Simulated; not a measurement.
Relative stability

The two ends of one reaction step of C2H10BN, singlet (PBE0-D4/def2-TZVP).

A:

```
14
angstrom
B -0.7582 0.0556 1.4530
N -0.4565 0.1361 0.1034
C -0.6558 -0.9542 -0.8242
C 0.0905 1.3189 -0.5217
H -0.5592 1.0096 2.1490
H -1.2079 -0.9663 1.8861
H 2.1412 -0.7892 0.6470
H 2.8191 -0.9785 0.3959
H -1.0705 -1.8138 -0.3011
H -1.3428 -0.6621 -1.6267
H 0.2926 -1.2472 -1.2896
H 1.0643 1.1033 -0.9768
H 0.2161 2.1052 0.2204
H -0.5729 1.6826 -1.3148
```

B:

```xyz
14
angstrom
B 0.1267 -0.2724 1.4832
N 0.3337 -0.1547 -0.1235
C -0.6986 -0.8950 -0.8595
C 0.4039 1.2452 -0.5606
H -0.9489 0.2489 1.7062
H 0.1402 -1.4615 1.7303
H 1.2316 -0.5903 -0.3166
H 1.0588 0.3272 1.9799
H -0.6841 -1.9336 -0.5353
H -1.6674 -0.4658 -0.6053
H -0.5368 -0.8313 -1.9388
H 0.5685 1.3145 -1.6391
H 1.2093 1.7408 -0.0222
H -0.5371 1.7280 -0.2986
```

Program: an electronic-structure code. Basis: def2-TZVPP. Cores are frozen in the correlated methods. B3LYP uses VWN-RPA correlation.

Task: Which structure is lower at CCSD(T), and by how much? (To be estimated.)

Result: Computed: B, by 0.168 eV (electronic energy, against the other). By their contacts, A is a complex of C₂H₈BN ([BH2][N]([CH3])[CH3]) + H₂ and B is C₂H₁₀BN ([BH3][NH]([CH3])[CH3]).

Task: Do the other methods give the same order? (A judgement: the text doesn't fix the answer.)

Result: By the calculation: Not all: BLYP-D4, HF give the other order.

```json
{"method": "SPW92", "E(B) − E(A) (eV)": "-0.433"}
{"method": "PBE-D4", "E(B) − E(A) (eV)": "-0.144"}
{"method": "BLYP-D4", "E(B) − E(A) (eV)": "0.048"}
{"method": "r2SCAN-D4", "E(B) − E(A) (eV)": "-0.167"}
{"method": "B97M-V", "E(B) − E(A) (eV)": "-0.150"}
{"method": "PBE0-D4", "E(B) − E(A) (eV)": "-0.228"}
{"method": "B3LYP-D4", "E(B) − E(A) (eV)": "-0.039"}
{"method": "r2SCAN0-D4", "E(B) − E(A) (eV)": "-0.228"}
{"method": "BHLYP-D4", "E(B) − E(A) (eV)": "-0.114"}
{"method": "CAM-B3LYP-D4", "E(B) − E(A) (eV)": "-0.124"}
{"method": "wB97X-V", "E(B) − E(A) (eV)": "-0.186"}
{"method": "wB97M-V", "E(B) − E(A) (eV)": "-0.158"}
{"method": "B2PLYP", "E(B) − E(A) (eV)": "-0.066"}
{"method": "PBE-QIDH", "E(B) − E(A) (eV)": "-0.256"}
{"method": "RPA on PBE", "E(B) − E(A) (eV)": "-0.129"}
{"method": "HF", "E(B) − E(A) (eV)": "0.023"}
{"method": "MP2", "E(B) − E(A) (eV)": "-0.160"}
{"method": "CCSD", "E(B) − E(A) (eV)": "-0.172"}
{"method": "CCSD(T)", "E(B) − E(A) (eV)": "-0.168"}
```

The T1 diagnostic stays at or below 0.013.

Labels in which every atom is bracketed show which atoms are joined, not bond orders.

For scale, one of the runs: CCSD(T)/def2-TZVPP, 264 basis functions, launched by `dft run in.yaml --threads 4 --pin off --events-out ev --progress --plain --max-ram 9574MiB`. Time: 2.4 min of wall clock on 4 CPU threads of an Arm Neoverse V1; the host was shared. Peak host memory: 6.8 GiB.
